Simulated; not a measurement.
Reaction (ligand exchange at a B–C bond): `CCB(F)F` + ethanol → `CCOB(F)F` + ethane

Computed with an electronic-structure code on PBE0-D4/def2-TZVP structures; ΔE is electronic, products minus reactants. CCSD(T)/CBS is the MP2 limit (def2-TZVPP, def2-QZVPP) plus CCSD(T) − MP2 in def2-TZVPP, frozen cores. This one scheme is used for every species. Functionals use def2-TZVPP. HSE06 is defined as in plane-wave codes. One conformer a species, not always the lowest.

| level | ΔE (kJ/mol) |
| --- | --- |
| revPBE-D4 | -119.6 |
| B97M-V | -130.6 |
| HSE06-D4 | -123.5 |
| ωB97X-V | -125.3 |
| revPBE | -117.8 |
| HSE06 | -122.9 |
| BHLYP | -134.8 |
| CAM-B3LYP | -131.7 |

Q: What does CCSD(T)/CBS give? (Estimate.)

A: The calculation gave: -126.1 kJ/mol. The listed levels differ from it by 6.5, -4.5, 2.6, 0.8, 8.3, 3.2, -8.7, -5.6 kJ/mol.

Largest T1 diagnostic among the species: 0.012.

From BLYP to BHLYP (50 % exact exchange), in def2-TZVPP and without D4, ΔE moves by −7.3 kJ/mol. In def2-TZVPP, CCSD(T) changes the Hartree–Fock value by +12.5 kJ/mol (the triples alone add +1.1 kJ/mol) and MP2 changes it by +12.0 kJ/mol. At CCSD(T), def2-SVP lies −18.5 kJ/mol from the extrapolated value and def2-TZVPP −2.3 kJ/mol.

CCSD(T)/CBS has its own doubt, a few kJ/mol and more with outer-core shells, so smaller differences from it don't rank the levels.

Wall-clock times of runs on species here (8 to 11 atoms): revPBE-D4/def2-TZVPP single point (4 runs), 0.6 to 3.1 s each on 2 to 4 threads; CCSD(T)/def2-QZVPP single point, 4.8 min on 2 threads. They ran on Arm Neoverse N1 or Arm Neoverse V1 (where recorded). Some hosts were shared, so the times are rough. The program was a development build.
